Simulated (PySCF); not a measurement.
Does the structure fit the spectrum?

A compound C$_{4}$H$_{11}$BO$_{2}$ gives the data below (simulated from a calculation) and was assigned the structure `COBOC(C)C`.

¹³C{¹H} NMR (computed): δ 62.5 (CH2, 2C), 19.8 (CH3, 2C).

¹H NMR (400 MHz, computed): δ 4.17 (br, 1H), 3.90 (m, 4H), 1.16 (m, 6H).

Rapidly exchanging positions averaged, no solvent model, single conformer, no relativistic terms. Structure optimised with PBE0-D3(BJ)/def2-SVP; NMR shieldings at PBE0/pcSseg-1/GIAO; J couplings at B3LYP/pcJ-1 (spin–dipole term only in couplings to heteroatoms); PySCF 2.14.

References, each an isolated molecule treated in the same way: TMS for ¹H and ¹³C.

Q: Compare with the shifts computed for the proposed structure, pairing carbons in order of shift.

A: Atoms are numbered as in `[CH3:1][O:2][BH:3][O:4][CH:5]([CH3:6])[CH3:7]`. Hydrogens are named by the atom that carries them.

```
atom  computed for proposal  given list  difference
  C5                   70.2        62.5        +7.7
  C1                   55.8        62.5        -6.7
  C6                   23.9        19.8        +4.1
  C7                   23.9        19.8        +4.1
```

The rms difference is 5.8 ppm and the largest +7.7 ppm at C5 (sp3 CH bonded to O). The proposal also would give 3 carbon signals, not 2. The carbon types in order of shift don't match either: CH, CH3, CH3, CH3 for the proposal against CH2, CH2, CH3, CH3 in the data. The proposal doesn't fit.

Q: Which isomer fits?

A: `CCOBOCC`.

- δC 62.5: sp3 CH2 bonded to O; pulled downfield by the heteroatom.
- δC 19.8: methyl carbon; aliphatic region, no heteroatom directly attached.
- δH 4.17: hydrogen on a boron bonded to 2 O.
- δH 3.90: hydrogen on an sp3 CH2 bonded to O; its carbon carries O, an electronegative neighbour.

Other isomers checked: CCCOBOC (rms 9.9 ppm); CCB(OC)OC (rms 11.2 ppm).

The shifts were computed for this structure.

Hydrogens on boron are broadened and split by ¹¹B (spin 3/2, 80 %) and 10B (spin 3). Multiplet labels drop couplings under 1 Hz and merge nearly equal ones. Couplings among chemically equivalent protons are left out too, so labels in AA′BB′ or AA′XX′ sets are apparent multiplicities. Unscaled 3J(H,H) at this level run about 10 % above measured values. Shifts are as computed. Against solution values, carbons near 30 ppm lie about +2 ppm off and those near 130 ppm about +5 ppm. Of 1313 compounds with measured shifts, 239 miss one by over three times the rms of a fit or turn the order of signals round; such compounds aren't used in these exercises.

Wall times with 18 atoms in the input: PBE0/pcSseg-1 NMR shielding (4 runs), 17 to 47 s each; B3LYP/pcJ-1 indirect spin-spin coupling, 68 s. They ran on one thread of Arm Neoverse N1 or Arm Neoverse V2 (where recorded). Each time covers all that its run computed. Some hosts were shared, so the times are rough.
